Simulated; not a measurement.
Consider the ligand exchange at the Sb–C bond: `[SH][GaH][CH2][SbH2]` + dimethylamine → `C[N](C)[SbH2]` + `[CH3][GaH][SH]`.

Calculated with an electronic-structure code (gas phase, PBE0-D4/def2-TZVP geometries, no zero-point term in ΔE). CBS: MP2 limit from def2 TZ/QZ plus the TZ coupled-cluster correction, frozen cores. DFT in def2-TZVPP. def2 core potentials past Kr. For Ga, Sb outer-core shells are correlated without core-valence functions, which leaves a few kJ/mol of doubt a bond. Scalar relativity is left out up to krypton. One conformer a species, not always the lowest.

`[SH][GaH][CH2][SbH2]`:

```xyz
10

S     1.867   -0.856   -1.759
Ga    0.110    0.249   -0.995
C     0.302    0.967    0.805
Sb   -0.632   -0.525    2.089
H     1.262   -1.267   -2.885
H    -1.182    0.315   -1.868
H     1.335    1.079    1.130
H    -0.237    1.899    0.973
H    -2.220   -0.096    1.616
H    -0.605   -1.764    0.894
```

`CNC`:

Cartesian coordinates in Å:
```
C -0.415 0.788 -0.816
N -0.027 0.464 0.537
C 0.273 -0.938 0.712
H -0.576 1.864 -0.911
H -1.362 0.292 -1.052
H 0.318 0.478 -1.581
H 0.772 1.022 0.807
H -0.636 -1.526 0.558
H 0.616 -1.122 1.732
H 1.037 -1.324 0.015
```

`C[N](C)[SbH2]`:

Z-matrix (Å, degrees):
```
C
N 1 1.446
H 1 1.097 2 109.3
H 1 1.105 2 114.4 3 -120.0
H 1 1.093 2 110.4 3 117.9
C 2 1.446 1 111.6 3 59.4
Sb 2 2.061 1 112.9 3 -172.1
H 6 1.105 2 114.4 1 60.5
H 6 1.094 2 110.4 1 -177.3
H 6 1.097 2 109.3 1 -59.5
H 7 1.714 2 92.8 1 162.1
H 7 1.714 2 92.8 1 70.0
```

`[CH3][GaH][SH]`:

Z-matrix (Å, degrees):
```
C
Ga 1 1.960
H 1 1.090 2 112.0
H 1 1.093 2 110.0 3 121.2
H 1 1.093 2 109.8 3 -120.9
S 2 2.208 1 119.9 3 2.7
H 2 1.564 1 126.4 3 -177.5
H 6 1.343 2 95.1 1 -0.1
```

```
       level  ΔE (kJ/mol)
CAM-B3LYP-D4         17.9
HF/CBS(def2)         22.1
```

What does CCSD(T)/CBS give? (An estimate is asked.)

Computed: +22.6 kJ/mol. The listed levels differ from it by -4.7, -0.5 kJ/mol.

What do rigid-rotor, harmonic-oscillator terms from PBE0-D4/def2-TZVP frequencies (298.15 K, 1 bar) make of the CCSD(T)/CBS value? (Estimate.)

The program gave: ΔZPE = -5.2 kJ/mol, ΔH = +17.9 kJ/mol, ΔS = 10 J/(mol·K), ΔG = +15.0 kJ/mol. Modes under 50 cm⁻¹ make the entropy rough.

Largest T1 diagnostic among the species: 0.014.

From r2SCAN to r2SCAN0 (25 % exact exchange), in def2-TZVPP and without D4, ΔE moves by +4.6 kJ/mol. Leaving LDA and LC-ωPBE aside and taking each functional with its dispersion term where it has one, the values, not all of them listed here, spread over 13.6 kJ/mol, from BLYP-D4 to PBE-QIDH.

CCSD(T)/CBS has its own doubt, a few kJ/mol and more with outer-core shells, so smaller differences from it don't rank the levels.

Wall times of runs on species here (8 to 12 atoms): BLYP-D4/def2-TZVPP single point (4 runs), 1.4 to 3.4 s each; PBE0-D4/def2-TZVPP single point (4 runs), 1.8 to 6 s each; CAM-B3LYP-D4/def2-TZVPP single point (4 runs), 2.2 to 7 s each; B3LYP-D4/def2-TZVPP single point (4 runs), 2.3 to 9 s each; PBE0-D4/def2-TZVP vibrational analysis (4 runs), 67 s to 4.4 min each; CCSD(T)/def2-TZVPP single point (4 runs), 26 s to 6.9 min each. They ran on 2 to 4 threads of Arm Neoverse V1 or Arm Neoverse V2 (where recorded). Some hosts were shared, and the program was a development build.
